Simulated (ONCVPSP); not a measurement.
## radon, ONCV: configuration errors across variants

radon (Rn), optimised norm-conserving Vanderbilt (ONCV), made with ONCVPSP 4.0.1 (PBE, scalar-relativistic). Core [Kr] 4d10 4f14, reference 5s2 5p6 5d10 6s2 6p6. Waves: 5s+6s: rc 1.25 bohr, ncon 4, nbas 8, qcut 7.9 1/bohr, 2 projectors; 5p+6p: rc 1.30 bohr, ncon 4, nbas 8, qcut 10.3 1/bohr, 3 projectors, debl 1.1 Ha; 5d: rc 1.65 bohr, ncon 3, nbas 8, qcut 11.6 1/bohr, 3 projectors, debl 0.4 Ha. Local part: polynomial inside 0.80 bohr (lpopt 5, dvloc0 0 Ha). Core correction: Teter function, fcfact 5.25, rcfact 1.2.

In the d channel the program set the typed energies aside and used -1.700, 0.250, 0.650 Ha.

All-electron excitation energies from the reference (eV): (1) 5s2 5p6 5d10 6s2 6p5 11.750; (2) 5s2 5p6 5d10 6s2 6p4 32.133; (3) 5s2 5p6 5d10 6s2 6p3 61.839; (4) 5s2 5p6 5d10 6s2 6p5.5 4.846.

1 further variants failed, have other tests or too few solved ones, and are left out.

A true bound ghost makes a file unfit for plane-wave use even where its test errors are small: the radial tests pick states by their node count and pass the ghost by.

Errors AE − PS in meV (a dash: test not solved or not reliable):

```csv
change,(1),(2),(3),(4),bound ghosts,GHOST(+) flags above zero
base,-5.3,-15,-31,-2.1,s,p
"local potential polynomial inside 0.80 bohr (lpopt 5, dvloc0 1.5 Ha)",-5.3,-15,-31,-2.1,s,p
s: rc 1.16,-5.3,-15,-31,-2.1,s,p
s: qcut 5.7; p: qcut 7.5; d: qcut 8.4,-5.3,-16,-32,-2.1,"s, p",p
"core correction Teter function, fcfact 3.75, rcfact 1.5",-5.3,-15,-31,-2.1,s,p
```

Give the same row for: core correction Teter function, fcfact 2.2, rcfact 1.2.

-5.3, -15, -31, -2.0; bound ghosts: s; GHOST(+) flags above zero: p.

Cost: 6 timed runs behind this took 7.4 to 10 s of wall time each (median 8.4 s), on one thread (processor not recorded).
